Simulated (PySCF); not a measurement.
CHF2NOSi, SMILES O=C=N[SiH](F)F.

Geometry optimised at B3LYP-D3(BJ)/def2-SVP. The structure was generated by enumeration, and PubChem lists no compound with its InChIKey, so it may never have been made. Other conformers were not sampled.

Two levels are set side by side: TDA-PBE/def2-SVPD (PySCF) and TDA-B3LYP/def2-SVPD (PySCF). Vertical, same geometry. The lowest singlet is HOMO→LUMO 92 % with PBE and HOMO→LUMO 86 % with the other functional; states are paired by order. Differences are taken from unrounded values.

```json
[
 {"quantity": "lowest singlet excitation (eV)", "TDA-B3LYP": "7.21", "TDA-PBE": "6.93", "TDA-PBE minus TDA-B3LYP": "-0.29"},
 {"quantity": "lowest triplet excitation (TDA) (eV)", "TDA-B3LYP": "6.57", "TDA-PBE": "6.38", "TDA-PBE minus TDA-B3LYP": "-0.18"},
 {"quantity": "first bright state (f over 0.05) (eV)", "TDA-B3LYP": "9.08", "TDA-PBE": "8.34", "TDA-PBE minus TDA-B3LYP": "-0.74"},
 {"quantity": "its oscillator strength", "TDA-B3LYP": "0.59", "TDA-PBE": "0.39", "TDA-PBE minus TDA-B3LYP": "-0.20"}
]
```

Functionals without exact exchange tend to place singlet excitations lower, as here. Differences between two approximate levels are no errors against the true value.

Rough cost on one machine, each run with all the roots and properties that it gave: TDA-B3LYP against TDA-PBE about 3 times.
